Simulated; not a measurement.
Species: Hs IV. Configuration: [Rn] 5f14 6d4 7s1.

Method: Dirac Kohn-Sham, PBEsol, spin-unpolarised, spherical densities, point nucleus; open shells fill j = l - 1/2 first; computed with a radial shooting solver on a logarithmic mesh with Libxc functionals.

Energy parts (hartree):
| part | energy |
|---|---|
| total | -42953.0981 |
| kinetic | 59986.6901 |
| electron-nucleus | -117668.6683 |
| Hartree | 15372.6321 |
| exchange-correlation | -643.7519 |

Orbitals (lengths in bohr, moments of r in powers of bohr; <r^-3> diverges for s and p1/2; r(max) is where P^2 peaks):
orbital  occ.  eigenvalue (hartree)    r(max)   <1/r>  <r^-3>
1s1/2       2             -6411.773  0.005746   173.8       -
2s1/2       2             -1280.783   0.03695   45.83       -
2p1/2       2             -1239.403   0.02478   45.49       -
2p3/2       4             -913.7172   0.03612   27.52   64310
3s1/2       2             -340.0073    0.1060   16.13       -
3p1/2       2             -321.6024   0.09703   15.95       -
3p3/2       4             -243.4766    0.1191   11.15   17170
3d3/2       4             -217.0405   0.09032   11.06    3103
3d5/2       6             -203.1485   0.09581   10.30    2132
4s1/2       2             -95.65049    0.2348   6.858       -
4p1/2       2             -87.07345    0.2298   6.716       -
4p3/2       4             -65.14521    0.2707   5.084    4939
4d3/2       4             -52.44074    0.2567   4.916   867.1
4d5/2       6             -48.78305    0.2674   4.646   575.2
4f5/2       6             -32.06562    0.2199   4.426   154.4
4f7/2       8             -31.00660    0.2244   4.325   140.9
5s1/2       2             -24.55885    0.4706   3.146       -
5p1/2       2             -20.87797    0.4775   3.021       -
5p3/2       4             -14.78842    0.5558   2.388    1362
5d3/2       4              -9.61341    0.5786   2.178   212.3
5d5/2       6              -8.73955    0.6015   2.066   137.6
5f5/2       6              -2.77371    0.6647   1.650   25.08
5f7/2       8              -2.60848    0.6784   1.605   22.35
6s1/2       2              -4.98002    0.9528   1.357       -
6p1/2       2              -3.75352     1.012   1.234       -
6p3/2       4              -2.61293     1.214  0.9674   238.1
6d3/2       4              -1.28405     1.496  0.7240   22.71
6d5/2       0              -1.19337     1.579  0.6814   14.07
7s1/2       1              -1.21984     2.172  0.5399       -
7p1/2       0              -0.93182     2.467  0.4665       -
7p3/2       0              -0.75991     2.958  0.3895   38.33

The highest occupied level is 7s1/2 at -33.193 eV. For comparison, the ionisation energy in NIST's Atomic Spectra Database is 37.7 eV (semi-empirical). In exact Kohn-Sham theory the highest level is minus the ionisation energy, but local and semilocal functionals leave it too shallow, through self-interaction and a potential that decays too fast; potentials with the right tail come closer. Summed over all electrons, <r^2> = 54.54 bohr^2, which gives a Langevin (diamagnetic) susceptibility term of -43.2 x 10^-6 cm^3/mol.

Run on one thread of a shared host, so times are rough (Arm Neoverse N1): 0.34 s of CPU time, 0.34 s wall, 15 iterations on 2585 mesh points.

Beside tabulated values, note that spin-unpolarised runs miss the spin-polarisation part of the exchange energy of open shells.
